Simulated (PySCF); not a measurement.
All values below come from PBE0-D4/def2-TZVP (PySCF).

```python
import json, numpy as np
from pyscf import gto, dft
from fastk import lowrank_exchange
atoms = """
Br     1.835754    -0.470638     0.070258
B     -0.000003    -0.000005    -0.000056
Br    -0.510565     1.826296    -0.019737
Br    -1.325186    -1.355653    -0.050465
"""
def scf(charge, spin, dm0=None):
    mol = gto.M(atom=atoms, basis='def2-tzvp', ecp={}, charge=charge, spin=spin, verbose=4, max_memory=5040)
    mf = dft.KS(mol, xc='pbe0').density_fit(auxbasis="def2-universal-jkfit")
    mf.disp = 'd4'
    mf.grids.level = 3
    mf.conv_tol = 1e-8
    mf.max_cycle = 60
    mf.kernel(dm0)
    if not mf.converged:
        mf = mf.newton().run(mf.mo_coeff, mf.mo_occ).undo_soscf()
    return mf
mf = scf(0, 0)
lowrank_exchange(mf)  # same exchange matrices as the stock routine, built faster for response steps
e, occ = np.ravel(mf.mo_energy), np.ravel(mf.mo_occ)
ev = 27.211386245988
occupied, empty = np.sort(e[occ > 0]) * ev, np.sort(e[occ == 0]) * ev
print("highest occupied levels (eV):", np.round(occupied[-6:], 3))
print("lowest empty levels (eV):", np.round(empty[:6], 3))
res = dict(converged=bool(mf.converged), energy=mf.e_tot, dispersion=float(mf.get_dispersion()) if mf.do_disp() else 0.0, nlc=bool(mf.do_nlc()), nao=mf.mol.nao, cycles=mf.cycles,
           occupied=occupied[-8:].tolist(), empty=empty[:8].tolist(), dipole=mf.dip_moment().tolist(), s2=float(mf.spin_square()[0]),
           mulliken=mf.mulliken_pop(verbose=3)[1].tolist(), meta_lowdin=mf.mulliken_meta(verbose=3)[1].tolist())
mf.grids = dft.gen_grid.Grids(mf.mol).set(level=1).build()  # coarser grid for the response steps
for singlet, n in ((True, 6), (False, 3)):
    td = mf.TDA(); td.singlet = singlet; td.nstates = n; td.conv_tol = 1e-4; td.kernel(); td.analyze(verbose=3)
    res["singlets" if singlet else "triplets"] = dict(e=(td.e * ev).tolist(), converged=np.ravel(td.converged).tolist(), f=td.oscillator_strength().tolist() if singlet else None)
dm = mf.make_rdm1()
res["vertical"] = []
for charge, spin in [(1, 1)]:
    ion = scf(charge, spin, np.array([dm / 2, dm / 2]) if dm.ndim == 2 else dm.sum(0))
    res["vertical"].append(dict(charge=charge, spin=spin, energy=ion.e_tot, converged=bool(ion.converged), s2=float(ion.spin_square()[0]), homo=float(np.ravel(ion.mo_energy)[np.ravel(ion.mo_occ) > 0].max() * ev)))
json.dump(res, open("result.json", "w"))
```

Output (fastk is a local helper that only speeds up exchange builds; the second block of atomic charges is the meta-Löwdin one):

```
nuclear repulsion = 738.549849516344
number of shells = 59
number of NR pGTOs = 355
number of NR cGTOs = 175
basis = def2-tzvp
ecp = {}

******** <class 'pyscf.df.df_jk.DFRKS'> ********
method = DFRKS
initial guess = minao
damping factor = 0
level_shift factor = 0
DIIS = <class 'pyscf.scf.diis.CDIIS'>
diis_start_cycle = 1
diis_space = 8
diis_damp = 0
SCF conv_tol = 1e-08
SCF conv_tol_grad = None
SCF max_cycles = 60
direct_scf = False
XC library pyscf.dft.libxc version 7.1.2
    S. Lehtola, C. Steigemann, M. J. T. Oliveira, and M. A. L. Marques,  SoftwareX 7, 1–5 (2018)
XC functionals = pbe0
    C. Adamo and V. Barone,  J. Chem. Phys. 110, 6158 (1999)
    M. Ernzerhof and G. E. Scuseria,  J. Chem. Phys. 110, 5029 (1999)
radial grids:
    Treutler-Ahlrichs [JCP 102, 346 (1995); DOI:10.1063/1.469408] (M4) radial grids

becke partition: Becke, JCP 88, 2547 (1988); DOI:10.1063/1.454033
grids dens level: 3
symmetrized grids: False
small_rho_cutoff = 0
Initial guess from minao.
tot grids = 75320
******** <class 'pyscf.df.df.DF'> ********
auxbasis = def2-universal-jkfit
Calc dispersion correction with DFTD4.
Parameters: xc=pbe0, atm=True
init E= -7743.83285869394
  HOMO = -0.308612281805017  LUMO = -0.0878543628632666  gap/eV = 6.00713
cycle= 1 E= -7746.48337271167  delta_E= -2.65  |g|= 0.486  |ddm|= 2.15
  HOMO = -0.311088365208473  LUMO = -0.117086794492053  gap/eV = 5.27905
cycle= 2 E= -7746.46706826588  delta_E= 0.0163  |g|= 0.444  |ddm|= 0.572
  HOMO = -0.30057295706766  LUMO = -0.0599109639335378  gap/eV = 6.54875
cycle= 3 E= -7746.50035589619  delta_E= -0.0333  |g|= 0.18  |ddm|=  0.4
  HOMO = -0.304060087727818  LUMO = -0.0773549401529614  gap/eV = 6.16896
cycle= 4 E= -7746.50876465249  delta_E= -0.00841  |g|= 0.0111  |ddm|= 0.123
  HOMO = -0.305733686434909  LUMO = -0.0774926311913333  gap/eV = 6.21076
cycle= 5 E= -7746.50878869578  delta_E= -2.4e-05  |g|= 0.00341  |ddm|= 0.0118
  HOMO = -0.305243335172253  LUMO = -0.077168067301999  gap/eV = 6.20624
cycle= 6 E= -7746.50879086822  delta_E= -2.17e-06  |g|= 0.000211  |ddm|= 0.00333
  HOMO = -0.305220698680515  LUMO = -0.077126905477737  gap/eV = 6.20675
cycle= 7 E= -7746.5087908803  delta_E= -1.21e-08  |g|= 3.99e-05  |ddm|= 0.000253
  HOMO = -0.305226344100182  LUMO = -0.077135909932089  gap/eV = 6.20666
cycle= 8 E= -7746.50879088078  delta_E= -4.77e-10  |g|= 2.61e-06  |ddm|= 5.01e-05
  HOMO = -0.305226170815724  LUMO = -0.0771357808264881  gap/eV = 6.20666
Extra cycle  E= -7746.50879088075  delta_E= 2.73e-11  |g|= 2.86e-06  |ddm|= 4.72e-06
converged SCF energy = -7746.50879088075
highest occupied levels (eV): [-10.681  -9.134  -9.134  -9.017  -9.017  -8.306]
lowest empty levels (eV): [-2.099  0.116  1.316  1.785  1.785  3.316]
Calc dispersion correction with DFTD4.
Parameters: xc=pbe0, atm=True
Dipole moment(X, Y, Z, Debye): -0.00003, -0.00001, -0.00002
 ** Mulliken atomic charges  **
charge of    0Br =     -0.01506
charge of    1B =      0.04518
charge of    2Br =     -0.01506
charge of    3Br =     -0.01505
 ** Mulliken atomic charges  **
charge of    0Br =     -0.00236
charge of    1B =      0.00708
charge of    2Br =     -0.00236
charge of    3Br =     -0.00236
tot grids = 27176

******** <class 'pyscf.tdscf.rks.TDA'> for <class 'pyscf.df.df_jk.DFRKS'> ********
nstates = 6 singlet
deg_eia_thresh = 1.000e-03
wfnsym = None
conv_tol = 0.0001
eigh lindep = 1e-12
eigh level_shift = 0
eigh max_cycle = 100

Excitation energies (eV)
[4.70149575 5.4744854  5.47452787 6.03221942 6.03224006 7.08352866]

** Singlet excitation energies and oscillator strengths **
Excited State   1:      4.70150 eV    263.71 nm  f=0.0000
Excited State   2:      5.47449 eV    226.48 nm  f=0.0000
Excited State   3:      5.47453 eV    226.47 nm  f=0.0000
Excited State   4:      6.03222 eV    205.54 nm  f=0.1591
Excited State   5:      6.03224 eV    205.54 nm  f=0.1591
Excited State   6:      7.08353 eV    175.03 nm  f=0.0000

******** <class 'pyscf.tdscf.rks.TDA'> for <class 'pyscf.df.df_jk.DFRKS'> ********
nstates = 3 triplet
deg_eia_thresh = 1.000e-03
wfnsym = None
conv_tol = 0.0001
eigh lindep = 1e-12
eigh level_shift = 0
eigh max_cycle = 100

Excitation energies (eV)
[4.52952065 5.02063337 5.02074905]

** Triplet excitation energies and oscillator strengths **
Excited State   1:      4.52952 eV    273.72 nm  f=0.0000
Excited State   2:      5.02063 eV    246.95 nm  f=0.0000
Excited State   3:      5.02075 eV    246.94 nm  f=0.0000

nuclear repulsion = 738.549849516344
number of shells = 59
number of NR pGTOs = 355
number of NR cGTOs = 175
basis = def2-tzvp
ecp = {}

******** <class 'pyscf.df.df_jk.DFUKS'> ********
method = DFUKS
initial guess = minao
damping factor = 0
level_shift factor = 0
DIIS = <class 'pyscf.scf.diis.CDIIS'>
diis_start_cycle = 1
diis_space = 8
diis_damp = 0
SCF conv_tol = 1e-08
SCF conv_tol_grad = None
SCF max_cycles = 60
direct_scf = False
number electrons alpha = 55  beta = 54
XC library pyscf.dft.libxc version 7.1.2
    S. Lehtola, C. Steigemann, M. J. T. Oliveira, and M. A. L. Marques,  SoftwareX 7, 1–5 (2018)
XC functionals = pbe0
    C. Adamo and V. Barone,  J. Chem. Phys. 110, 6158 (1999)
    M. Ernzerhof and G. E. Scuseria,  J. Chem. Phys. 110, 5029 (1999)
radial grids:
    Treutler-Ahlrichs [JCP 102, 346 (1995); DOI:10.1063/1.469408] (M4) radial grids

becke partition: Becke, JCP 88, 2547 (1988); DOI:10.1063/1.454033
grids dens level: 3
symmetrized grids: False
small_rho_cutoff = 0
tot grids = 75320
******** <class 'pyscf.df.df.DF'> ********
auxbasis = def2-universal-jkfit
Calc dispersion correction with DFTD4.
Parameters: xc=pbe0, atm=True
init E= -7746.50855432695
  alpha nocc = 55  HOMO = -0.305226263455964  LUMO = -0.0771353034113833
  beta  nocc = 54  HOMO = -0.331365558510438  LUMO = -0.305226263455962

WARN: HOMO -0.305226263455964 >= LUMO -0.305226263455962

cycle= 1 E= -7746.1116775464  delta_E= 0.397  |g|= 0.155  |ddm|= 0.715
  alpha nocc = 55  HOMO = -0.570115868384233  LUMO = -0.309694732195283
  beta  nocc = 54  HOMO = -0.562701843888706  LUMO = -0.489053430531683
  HOMO = -0.562701843889  LUMO = -0.489053430532  gap/eV = 2.00408
cycle= 2 E= -7746.123917463  delta_E= -0.0122  |g|= 0.134  |ddm|= 0.388
  alpha nocc = 55  HOMO = -0.544777205422318  LUMO = -0.28270735851587
  beta  nocc = 54  HOMO = -0.534760492187537  LUMO = -0.461316497906068
  HOMO = -0.534760492188  LUMO = -0.461316497906  gap/eV = 1.99851
cycle= 3 E= -7746.12939172651  delta_E= -0.00547  |g|= 0.024  |ddm|= 0.106
  alpha nocc = 55  HOMO = -0.539780124910616  LUMO = -0.283387009691946
  beta  nocc = 54  HOMO = -0.529101762682352  LUMO = -0.454507376996634
  HOMO = -0.529101762682  LUMO = -0.454507376997  gap/eV = 2.02982
cycle= 4 E= -7746.12948428881  delta_E= -9.26e-05  |g|= 0.0202  |ddm|= 0.0356
  alpha nocc = 55  HOMO = -0.539050190906923  LUMO = -0.279793743256047
  beta  nocc = 54  HOMO = -0.527506976229669  LUMO = -0.453125260016302
  HOMO = -0.52750697623  LUMO = -0.453125260016  gap/eV = 2.02403
cycle= 5 E= -7746.12970212317  delta_E= -0.000218  |g|= 0.00302  |ddm|= 0.0156
  alpha nocc = 55  HOMO = -0.539428228385242  LUMO = -0.280181265146673
  beta  nocc = 54  HOMO = -0.527382689465898  LUMO = -0.452815789497334
  HOMO = -0.527382689466  LUMO = -0.452815789497  gap/eV = 2.02907
cycle= 6 E= -7746.12970833805  delta_E= -6.21e-06  |g|= 0.000408  |ddm|= 0.00327
  alpha nocc = 55  HOMO = -0.53955227412255  LUMO = -0.280352472795453
  beta  nocc = 54  HOMO = -0.527399188166856  LUMO = -0.452802277242666
  HOMO = -0.527399188167  LUMO = -0.452802277243  gap/eV = 2.02989
cycle= 7 E= -7746.12970854408  delta_E= -2.06e-07  |g|= 0.000123  |ddm|= 0.000753
  alpha nocc = 55  HOMO = -0.539572840754026  LUMO = -0.280367073559411
  beta  nocc = 54  HOMO = -0.527402342433893  LUMO = -0.452807261912868
  HOMO = -0.527402342434  LUMO = -0.452807261913  gap/eV = 2.02984
cycle= 8 E= -7746.12970855509  delta_E= -1.1e-08  |g|= 0.000108  |ddm|= 0.000263
  alpha nocc = 55  HOMO = -0.539574029797366  LUMO = -0.280371789316959
  beta  nocc = 54  HOMO = -0.52740695646044  LUMO = -0.45280739825904
  HOMO = -0.52740695646  LUMO = -0.452807398259  gap/eV = 2.02996
cycle= 9 E= -7746.1297085622  delta_E= -7.12e-09  |g|= 4.92e-05  |ddm|= 0.000182
  alpha nocc = 55  HOMO = -0.539572838455665  LUMO = -0.280377012853833
  beta  nocc = 54  HOMO = -0.527401087540366  LUMO = -0.452806153339463
  HOMO = -0.52740108754  LUMO = -0.452806153339  gap/eV = 2.02983
Extra cycle  E= -7746.12970855697  delta_E= 5.23e-09  |g|= 0.000109  |ddm|= 0.00019
converged SCF energy = -7746.12970855697  <S^2> = 0.75436988  2S+1 = 2.0043651
```

Cost: roughly 110 core-seconds.
